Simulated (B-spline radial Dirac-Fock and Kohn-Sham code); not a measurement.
**Scattering functions of Pa⁵¹⁺**

System: protactinium as Pa⁵¹⁺, [Kr] 4d4.

Input file task.json (cfg lists n, l and occupation; rrms is the nuclear radius in fm):

```json
{"items": [{
  "Z": 91,
  "q": 51,
  "cfg": [[1, 0, 2], [2, 0, 2], [2, 1, 6], [3, 0, 2], [3, 1, 6], [3, 2, 10], [4, 0, 2], [4, 1, 6], [4, 2, 4]],
  "A": 231,
  "rrms": 5.6995,
  "do": ["scatter"],
  "s": [0.0, 0.05, 0.1, 0.15, 0.2, 0.25, 0.3, 0.35, 0.4, 0.45, 0.5, 0.6, 0.7, 0.8, 0.9, 1.0, 1.1, 1.2, 1.4, 1.6, 1.8, 2.0, 2.5, 3.0, 3.5, 4.0, 5.0, 6.0],
  "pz": [0, 0.1, 0.2, 0.3, 0.4, 0.5, 0.6, 0.8, 1.0, 1.2, 1.4, 1.6, 1.8, 2.0, 2.5, 3.0, 4.0, 5.0, 7.0, 10.0, 15.0, 20.0, 30.0, 40.0, 60.0, 100.0],
  "hv_scatter": [2000, 5000, 10000, 20000, 30000, 100000, 500000, 1000000]
}]}
```

Run with: `python xray_run.py task.json out`

Method: relativistic Hartree-Fock (Dirac-Fock) wave functions, averaged over the configuration. Computed with a radial atomic solver. f₀ is the Fourier transform of the spherical electron density, S the Waller-Hartree incoherent function, and s = sin θ/λ.

```
s (Å⁻¹)      f₀       S
      0  40.000   0.000
   0.05  39.967   0.029
    0.1  39.869   0.117
   0.15  39.707   0.261
    0.2  39.482   0.461
   0.25  39.195   0.712
    0.3  38.849   1.014
   0.35  38.448   1.360
    0.4  37.993   1.748
   0.45  37.490   2.173
    0.5  36.940   2.629
    0.6  35.722   3.621
    0.7  34.374   4.686
    0.8  32.933   5.793
    0.9  31.434   6.912
      1  29.911   8.024
    1.1  28.396   9.114
    1.2  26.916  10.172
    1.4  24.140  12.176
    1.6  21.695  14.028
    1.8  19.617  15.728
      2  17.884  17.281
    2.5  14.667  20.545
      3  12.291  23.090
    3.5  10.265  25.184
      4   8.541  26.985
      5   6.208  29.907
      6   5.069  32.087
```

f₀ starts at the number of electrons, 40, and has fallen to half at s ≈ 1.76 Å⁻¹. The sum of ⟨r²⟩ over the electrons is 1.778 bohr².
